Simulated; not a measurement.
The numbers below are computed, except where a source is named.
All-electron atom: Ra14+ in [Xe] 4f14 5d6 (the NIST ground configuration).

Level of theory: non-relativistic Kohn-Sham, PBE, spin-polarised, spherical densities, point nucleus; open shells are filled with parallel spins first (spin-orbit coupling, left out, can overturn this in heavy ions); relativity is left out, which matters for an element this heavy (a radial shooting solver on a logarithmic mesh with Libxc functionals).

Energy parts (Ry):
total: -46078.6250
kinetic: 46069.8012
electron-nucleus: -108075.1401
Hartree: 16719.7773
exchange-correlation: -793.0634

Orbitals (lengths in bohr, moments of r in powers of bohr; r(max) is where P^2 peaks; r(90%) holds 90 % of the orbital's charge):
orbital	occ.	eigenvalue (Ry)	r(max)	r(90%)	<1/r>
1s up	1	-6747.730	0.01141	0.0305	87.44
1s down	1	-6747.729	0.01141	0.0305	87.44
2s up	1	-1172.735	0.06183	0.110	20.69
2s down	1	-1172.668	0.06183	0.110	20.69
2p up	3	-1133.271	0.04788	0.0980	20.73
2p down	3	-1133.218	0.04788	0.0980	20.73
3s up	1	-303.1059	0.1676	0.262	8.110
3s down	1	-303.0763	0.1676	0.262	8.111
3p up	3	-284.0186	0.1572	0.254	8.073
3p down	3	-283.9894	0.1572	0.254	8.073
3d up	5	-248.3982	0.1228	0.229	8.018
3d down	5	-248.3524	0.1228	0.229	8.018
4s up	1	-86.59961	0.3677	0.552	3.639
4s down	1	-86.55305	0.3678	0.551	3.639
4p up	3	-77.95113	0.3649	0.558	3.560
4p down	3	-77.90006	0.3650	0.558	3.560
4d up	5	-61.88886	0.3533	0.571	3.403
4d down	5	-61.82584	0.3534	0.570	3.403
4f up	7	-39.79567	0.3035	0.587	3.146
4f down	7	-39.72644	0.3035	0.585	3.149
5s up	1	-30.88462	0.7624	1.12	1.695
5s down	1	-30.54111	0.7606	1.11	1.700
5p up	3	-27.56375	0.7870	1.17	1.616
5p down	3	-27.21422	0.7851	1.17	1.620
5d up	5	-21.73043	0.8457	1.29	1.452
5d down	1	-21.37953	0.8442	1.30	1.452

The highest occupied level is 5d down at -290.88 eV. Virial ratio -V/T = 2.00019. The spin density at the nucleus is -4.097 e/bohr^3 (1s -0.172, 2s -0.818, 3s -0.799, 4s 0.612, 5s -2.920). Spin moment in Bohr magnetons: 4. Summed over all electrons, <r^2> = 17.49 bohr^2, which gives a Langevin (diamagnetic) susceptibility term of -13.9 x 10^-6 cm^3/mol. The electron density at the nucleus is 4.911e+05 e/bohr^3. The density falls to 0.001 e/bohr^3 at r = 2.07 bohr.

Timing: the calculation behind this took 0.15 s (wall time) on one thread (processor not recorded).
